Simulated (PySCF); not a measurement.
PySCF input (MN15/def2-TZVPD):

```python
from pyscf import gto, scf, dft

mol = gto.M(
    atom='''
    Tl   -0.00000000   -0.00000000   -0.45908937
    Cl    0.00000000    0.00000000    2.18742580
    ''',
    basis='def2-tzvpd',
    ecp='def2-tzvp',
    charge=1,
    spin=1,
    symmetry='C2v',
    verbose=4,
)

mf = dft.UKS(mol, xc='mn15').density_fit(auxbasis='def2-universal-jkfit')
mf.grids.level = 4
mf.conv_tol = 1e-9
mf.max_cycle = 100
mf.max_memory = 1500
mf.kernel()
if not mf.converged:
    mf = mf.newton()
    mf.kernel(mf.make_rdm1())
mf.analyze()
```

Part of the output, from the last SCF cycle through the alpha orbital energies:

```
Extra cycle  E= -632.033608618484  delta_E= -4.32e-11  |g|= 3.05e-06  |ddm|= 1.76e-05
converged SCF energy = -632.033608618484  <S^2> = 0.75270962  2S+1 = 2.0027078
**** SCF Summaries ****
Total Energy =                        -632.033608618483754
Nuclear Repulsion Energy =              71.383027174728042
One-electron Energy =                -1070.379728275230036
Two-electron Energy =                  366.963092482018226
Two-electron Coulomb Energy =          409.494785775355922
DFT Exchange-Correlation Energy =      -42.531693293337696
HOMO-LUMO gap [eV] =                     4.018840751050386
Wave-function symmetry = B2
alpha occupancy for each irrep:     A1   A2   B1   B2
                                    10    1    4    4
beta  occupancy for each irrep:     A1   A2   B1   B2
                                    10    1    4    3
**** MO energy ****
alpha MO #1 (A1 #1), energy= -100.621711916327 occ= 1
alpha MO #2 (A1 #2), energy= -9.44158309715098 occ= 1
alpha MO #3 (B2 #1), energy= -7.47118585471843 occ= 1
alpha MO #4 (A1 #3), energy= -7.44636550033664 occ= 1
alpha MO #5 (B1 #1), energy= -7.44442472170536 occ= 1
alpha MO #6 (A1 #4), energy= -5.1664774897805 occ= 1
alpha MO #7 (B2 #2), energy= -3.1770085433395 occ= 1
alpha MO #8 (B1 #2), energy= -3.17640013085361 occ= 1
alpha MO #9 (A1 #5), energy= -3.17452214587732 occ= 1
alpha MO #10 (A1 #6), energy= -1.10359752159403 occ= 1
alpha MO #11 (A1 #7), energy= -0.901679249429453 occ= 1
alpha MO #12 (A2 #1), energy= -0.90161183234284 occ= 1
alpha MO #13 (B2 #3), energy= -0.901387731349387 occ= 1
alpha MO #14 (A1 #8), energy= -0.900754259945167 occ= 1
alpha MO #15 (B1 #3), energy= -0.90039637264942 occ= 1
alpha MO #16 (A1 #9), energy= -0.693617448371585 occ= 1
alpha MO #17 (B2 #4), energy= -0.657745231340953 occ= 1
alpha MO #18 (B1 #4), energy= -0.621389164785969 occ= 1
alpha MO #19 (A1 #10), energy= -0.577611265191858 occ= 1
alpha MO #20 (B2 #5), energy= -0.238937330955683 occ= 0
alpha MO #21 (B1 #5), energy= -0.235930739191686 occ= 0
alpha MO #22 (A1 #11), energy= -0.189755032229438 occ= 0
alpha MO #23 (A1 #12), energy= -0.0966864208867401 occ= 0
alpha MO #24 (A1 #13), energy= -0.0445797122366122 occ= 0
alpha MO #25 (A2 #2), energy= -0.0437070789565477 occ= 0
alpha MO #26 (A1 #14), energy= -0.0419897992411142 occ= 0
alpha MO #27 (B2 #6), energy= -0.0406974317762989 occ= 0
alpha MO #28 (B1 #6), energy= -0.0342945933176093 occ= 0
alpha MO #29 (B2 #7), energy= -0.0287667756257699 occ= 0
alpha MO #30 (B1 #7), energy= -0.0260891287362144 occ= 0
alpha MO #31 (A1 #15), energy= -0.0212830056557146 occ= 0
alpha MO #32 (A1 #16), energy= -0.00445012720744514 occ= 0
alpha MO #33 (B2 #8), energy= 0.0137659030790953 occ= 0
alpha MO #34 (B1 #8), energy= 0.0188498891839108 occ= 0
alpha MO #35 (A1 #17), energy= 0.0336991137474762 occ= 0
alpha MO #36 (A2 #3), energy= 0.0339500549805096 occ= 0
alpha MO #37 (B2 #9), energy= 0.0558928441824609 occ= 0
alpha MO #38 (B1 #9), energy= 0.0673473406689524 occ= 0
alpha MO #39 (A1 #18), energy= 0.0738645630060764 occ= 0
alpha MO #40 (A1 #19), energy= 0.117947707081277 occ= 0
alpha MO #41 (A2 #4), energy= 0.118033149670515 occ= 0
alpha MO #42 (A1 #20), energy= 0.133512004309259 occ= 0
alpha MO #43 (A1 #21), energy= 0.149964486341465 occ= 0
alpha MO #44 (B2 #10), energy= 0.162895530018839 occ= 0
alpha MO #45 (B1 #10), energy= 0.169965224756208 occ= 0
alpha MO #46 (A1 #22), energy= 0.203440333355366 occ= 0
alpha MO #47 (B2 #11), energy= 0.304307755378193 occ= 0
alpha MO #48 (B1 #11), energy= 0.323596019125661 occ= 0
alpha MO #49 (A1 #23), energy= 0.374353856805425 occ= 0
alpha MO #50 (A2 #5), energy= 0.401033324519805 occ= 0
alpha MO #51 (A1 #24), energy= 0.402129614388528 occ= 0
alpha MO #52 (B2 #12), energy= 0.431996789991862 occ= 0
alpha MO #53 (B1 #12), energy= 0.437928379028893 occ= 0
alpha MO #54 (B2 #13), energy= 0.439520847322155 occ= 0
alpha MO #55 (B1 #13), energy= 0.45765927592253 occ= 0
alpha MO #56 (A1 #25), energy= 0.482884833000697 occ= 0
alpha MO #57 (B1 #14), energy= 0.504202764423361 occ= 0
alpha MO #58 (B2 #14), energy= 0.504202825273651 occ= 0
alpha MO #59 (A2 #6), energy= 0.518005585839487 occ= 0
alpha MO #60 (A1 #26), energy= 0.518046968571588 occ= 0
alpha MO #61 (A1 #27), energy= 0.560542787994314 occ= 0
alpha MO #62 (B2 #15), energy= 0.598590081223281 occ= 0
alpha MO #63 (B1 #15), energy= 0.608404559759245 occ= 0
alpha MO #64 (A1 #28), energy= 0.683495780717992 occ= 0
alpha MO #65 (A2 #7), energy= 0.750494820837036 occ= 0
alpha MO #66 (A1 #29), energy= 0.750511634983331 occ= 0
alpha MO #67 (B2 #16), energy= 0.762768216378041 occ= 0
alpha MO #68 (B1 #16), energy= 0.764789663935382 occ= 0
alpha MO #69 (A1 #30), energy= 0.772574374558266 occ= 0
alpha MO #70 (A1 #31), energy= 1.00167429385134 occ= 0
alpha MO #71 (A1 #32), energy= 1.62372312432108 occ= 0
alpha MO #72 (A2 #8), energy= 1.62421988328559 occ= 0
alpha MO #73 (B2 #17), energy= 1.65747958337426 occ= 0
alpha MO #74 (B1 #17), energy= 1.71224788883508 occ= 0
alpha MO #75 (B2 #18), energy= 1.74668936045197 occ= 0
alpha MO #76 (A1 #33), energy= 1.74848853961264 occ= 0
alpha MO #77 (B1 #18), energy= 1.76926307255217 occ= 0
alpha MO #78 (A2 #9), energy= 1.77361404750357 occ= 0
alpha MO #79 (B2 #19), energy= 1.7832923006282 occ= 0
alpha MO #80 (A1 #34), energy= 1.78704615547477 occ= 0
alpha MO #81 (B1 #19), energy= 1.80556471481808 occ= 0
alpha MO #82 (B2 #20), energy= 1.85476153305353 occ= 0
alpha MO #83 (B1 #20), energy= 1.85479006383319 occ= 0
alpha MO #84 (A1 #35), energy= 1.8846331340541 occ= 0
alpha MO #85 (A2 #10), energy= 1.8951909691807 occ= 0
alpha MO #86 (A1 #36), energy= 1.90594140463202 occ= 0
alpha MO #87 (B2 #21), energy= 1.93319288543845 occ= 0
alpha MO #88 (B1 #21), energy= 2.04474712332767 occ= 0
alpha MO #89 (B2 #22), energy= 2.05627585547971 occ= 0
alpha MO #90 (B1 #22), energy= 2.08713709154338 occ= 0
alpha MO #91 (A1 #37), energy= 2.15966825854434 occ= 0
alpha MO #92 (A1 #38), energy= 2.22383323669564 occ= 0
alpha MO #93 (A1 #39), energy= 2.45972918964704 occ= 0
alpha MO #94 (B2 #23), energy= 10.0212185972276 occ= 0
alpha MO #95 (B1 #23), energy= 10.0809764337309 occ= 0
alpha MO #96 (A1 #40), energy= 10.2434345976503 occ= 0
alpha MO #97 (A1 #41), energy= 24.2713488021381 occ= 0
alpha MO #98 (A1 #42), energy= 34.142438518313 occ= 0
alpha MO #99 (B2 #24), energy= 35.1807220547431 occ= 0
alpha MO #100 (B1 #24), energy= 35.1810168585943 occ= 0
alpha MO #101 (A1 #43), energy= 35.2573960247895 occ= 0
alpha MO #102 (A1 #44), energy= 128.698164999209 occ= 0
```
